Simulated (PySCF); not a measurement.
Species: C4H8FNO.
Geometry (PBE0-D3(BJ)/def2-SVP, Å), atoms numbered from 1 in this order:
```
atom  x, y, z in Å
C1    -2.2586   -0.0909    0.0123
C2    -0.8577   -0.2464    0.5761
C3     0.2154   -0.2658   -0.4903
F4     0.2089    0.9285   -1.1974
C5     1.5916   -0.5217    0.1146
N6     2.5048    0.4397   -0.1341
O7     1.7969   -1.5251    0.7655
H8    -3.0104   -0.0923    0.8149
H9    -2.5049   -0.9134   -0.6781
H10   -2.3570    0.8531   -0.5434
H11   -0.7511   -1.1824    1.1455
H12   -0.6263    0.5745    1.2763
H13    0.0236   -1.0776   -1.2144
H14    2.2592    1.2463   -0.6900
H15    3.4393    0.3328    0.2367
```

All values: wB97X-D/def2-SVPD (PySCF, non-relativistic), on one gas-phase PBE0-D3(BJ)/def2-SVP geometry that isn't relaxed in the solvent. The solvent is an IEF-PCM continuum (cavity from Bondi-type radii × 1.2), and excitations are vertical TDDFT with non-equilibrium linear response and a frozen core. The model holds no explicit solvent molecules, cavitation or dispersion.

Gas-phase singlets (H = HOMO, L = LUMO):

```csv
state,E (eV),λ (nm),f,leading configurations
S1,5.806,214,0.001,"H→L 73%, H→L+1 21%"
S2,7.581,164,0.057,"H-1→L 42%, H→L+1 29%, H→L 8%"
S3,7.857,158,0.019,"H-1→L+1 49%, H-1→L+2 23%, H-1→L 17%"
S4,7.949,156,0.182,"H→L+1 28%, H-1→L 23%, H-1→L+1 20%"
S5,8.700,143,0.026,"H→L+3 51%, H→L+2 21%"
```

Give the list for cyclohexane (ε = 2.017), n² = 2.04.

```
state  E (eV)  λ (nm)      f          leading configurations  change by rank (eV)
   S1   5.894     210  0.001              H→L 82%, H→L+1 12%               +0.088
   S2   7.560     164  0.160            H-1→L 71%, H→L+1 11%               -0.021
   S3   7.926     156  0.150  H→L+1 50%, H-1→L 15%, H→L+4 9%               +0.069
   S4   7.971     156  0.026        H-1→L+1 64%, H-1→L+2 25%               +0.022
   S5   8.736     142  0.030            H→L+3 50%, H→L+1 10%               +0.036
```

What are the lowest 5 singlets in chloroform (ε = 4.711)?

```csv
state,E (eV),λ (nm),f,leading configurations,change by rank (eV)
S1,5.970,208,0.001,"H→L 86%, H→L+1 8%",+0.164
S2,7.571,164,0.193,H-1→L 78%,-0.010
S3,7.960,156,0.134,"H→L+1 57%, H→L+2 15%, H-1→L 9%",+0.103
S4,8.049,154,0.015,"H-1→L+1 64%, H-1→L+2 25%",+0.100
S5,8.771,141,0.029,"H→L+3 45%, H→L+2 14%, H→L+1 12%",+0.071
```

The ground-state energy changes by -0.273 eV from gas to chloroform. By how much does the total energy of gas-phase S1 change?

E(S1) = E(S0) + excitation energy, so it changes by -0.273 + 0.164 = -0.109 eV: it is lowered less than the ground state, which is what a blue shift means. This is the vertical state, with the slow part of the continuum still set for S0.

How do the frontier levels move from gas to chloroform?

```csv
orbital,gas (eV),solvent (eV),change (eV)
LUMO+2,2.80,2.99,+0.19
LUMO+1,2.37,2.49,+0.12
LUMO,2.11,2.15,+0.04
HOMO,-9.57,-9.70,-0.13
HOMO-1,-10.08,-10.08,0.00
HOMO-2,-11.56,-11.42,+0.14
HOMO-3,-11.88,-11.73,+0.15
```

The HOMO–LUMO gap goes from 11.68 to 11.85 eV. Rows go by rank; for LUMO, LUMO+1 and LUMO+2 the atom shares or the degeneracy differ between the runs, so the row needn't follow one orbital.

Note: wB97X-D ran without an empirical dispersion term, which enters the total energy and its gradient alone.

Timing: 3 timed runs behind this (TDDFT wB97X-D/def2-SVPD; inputs of 15 atoms) needed 77 to 86 s of wall time each, on one thread (processor not recorded).
